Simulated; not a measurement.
Species: Sb48+. Configuration: 1s1.5 2s1 2p0.5 (fractional occupations, a model configuration). Calculated with a radial shooting solver on a logarithmic mesh with Libxc functionals: scalar-relativistic Kohn-Sham, PBEsol, spin-polarised, spherical densities, finite nucleus; open shells are filled with parallel spins first (spin-orbit coupling, left out, can overturn this in heavy ions); Fermi nuclear charge, rms radius 4.6802 fm.

Normalised radial functions P(r) = r R(r), r in bohr:

```
   r/bohr * 1s up (the largest magnitude, 5.33, reaches the edge; | marks zero)
 0.001351 |           *
 0.001676 |             *
 0.002081 |                *
 0.002582 |                   *
 0.003179 |                      *
 0.003946 |                           *
 0.004897 |                               *
 0.006078 |                                    *
 0.007543 |                                         *
 0.009287 |                                             *
  0.01153 |                                                  *
  0.01431 |                                                     *
  0.01775 |                                                      *
  0.02204 |                                                     *
  0.02713 |                                                  *
  0.03367 |                                           *
  0.04179 |                                   *
  0.05186 |                         *
  0.06386 |                *
  0.07925 |         *
  0.09836 |    *
   0.1221 | *
   0.1515 *
   0.1865 *
   0.2315 *
   0.2873 *
   0.3566 *
   0.4426 *
   0.5449 *
   0.6763 *
   0.8394 *
```

1s up: eigenvalue -35443 eV, 0 radial nodes, <r> = 0.0282 bohr, 90 % of the charge inside 0.0506 bohr.

The calculation behind this took 0.07 s of wall time on one thread (processor not recorded).
